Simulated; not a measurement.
Values are calculated unless marked as measured or tabulated.
At4+, configuration [Kr] 4d10 4f14 5s2 5p5 5d10 6s2 6p2 (not the ground configuration). Code: a radial shooting solver on a logarithmic mesh with Libxc functionals. Model: non-relativistic Kohn-Sham, PBE, spin-polarised, spherical densities, point nucleus; open shells are filled with parallel spins first (spin-orbit coupling, left out, can overturn this in heavy ions); relativity is left out, which matters for an element this heavy.

Normalised radial functions P(r) = r R(r), r in bohr:

r,5p down,5d up,6p down
0.0007923,0.0009,0.0000,0.0004
0.0009223,0.0012,0.0000,0.0005
0.001065,0.0016,0.0000,0.0006
0.00124,0.0021,0.0000,0.0009
0.001432,0.0028,0.0000,0.0011
0.001667,0.0037,0.0000,0.0015
0.001941,0.0050,0.0000,0.0021
0.002241,0.0066,0.0001,0.0027
0.002609,0.0088,0.0001,0.0036
0.003014,0.0115,0.0002,0.0048
0.003508,0.0153,0.0003,0.0063
0.004052,0.0199,0.0004,0.0082
0.004717,0.0262,0.0006,0.0108
0.005491,0.0343,0.0010,0.0142
0.006342,0.0441,0.0015,0.0182
0.007383,0.0571,0.0023,0.0236
0.008526,0.0725,0.0034,0.0300
0.009926,0.0923,0.0052,0.0382
0.01146,0.1150,0.0077,0.0476
0.01334,0.1432,0.0115,0.0592
0.01554,0.1758,0.0171,0.0727
0.01794,0.2098,0.0246,0.0868
0.02089,0.2477,0.0358,0.1024
0.02412,0.2829,0.0504,0.1169
0.02808,0.3152,0.0713,0.1302
0.03243,0.3359,0.0974,0.1387
0.03776,0.3402,0.1326,0.1404
0.04395,0.3185,0.1762,0.1313
0.05076,0.2667,0.2245,0.1097
0.05909,0.1746,0.2805,0.0714
0.06825,0.0523,0.3333,0.0207
0.07945,-0.1041,0.3805,-0.0440
0.09176,-0.2594,0.4063,-0.1082
0.1068,-0.3998,0.3997,-0.1657
0.1244,-0.4769,0.3446,-0.1965
0.1436,-0.4574,0.2391,-0.1869
0.1672,-0.3193,0.0726,-0.1276
0.1931,-0.0854,-0.1225,-0.0291
0.2248,0.2232,-0.3358,0.0991
0.2596,0.4995,-0.5024,0.2111
0.3022,0.6803,-0.5919,0.2789
0.3518,0.6689,-0.5533,0.2616
0.4063,0.4546,-0.3855,0.1577
0.473,0.0518,-0.0895,-0.0228
0.5463,-0.4087,0.2570,-0.2149
0.636,-0.8568,0.6234,-0.3759
0.7345,-1.1458,0.9059,-0.4346
0.855,-1.2495,1.0817,-0.3648
0.9954,-1.1528,1.1092,-0.1654
1.15,-0.9342,1.0130,0.1023
1.338,-0.6541,0.8256,0.4014
1.546,-0.4107,0.6165,0.6369
1.799,-0.2182,0.4078,0.7844
2.078,-0.1036,0.2477,0.8085
2.419,-0.0398,0.1286,0.7225
2.816,-0.0125,0.0572,0.5619
3.252,-0.0034,0.0226,0.3886
3.786,-0.0007,0.0070,0.2265
4.373,-0.0001,0.0019,0.1158
5.09,0.0000,0.0004,0.0472
5.879,0.0000,0.0001,0.0165
6.844,0.0000,0.0000,0.0043

5p down: eigenvalue -157.53 eV, 3 radial nodes at r = 0.0720, 0.202, 0.481 bohr, <r> = 0.924 bohr, 90 % of the charge inside 1.32 bohr. 5d up: eigenvalue -92.525 eV, 2 radial nodes at r = 0.177, 0.492 bohr, <r> = 1.08 bohr, 90 % of the charge inside 1.58 bohr. 6p down (empty): eigenvalue -42.312 eV, 4 radial nodes at r = 0.0718, 0.200, 0.465, 1.09 bohr, <r> = 2.18 bohr, 90 % of the charge inside 3.09 bohr.

The calculation behind this took 0.24 s of wall time on one thread (processor not recorded).
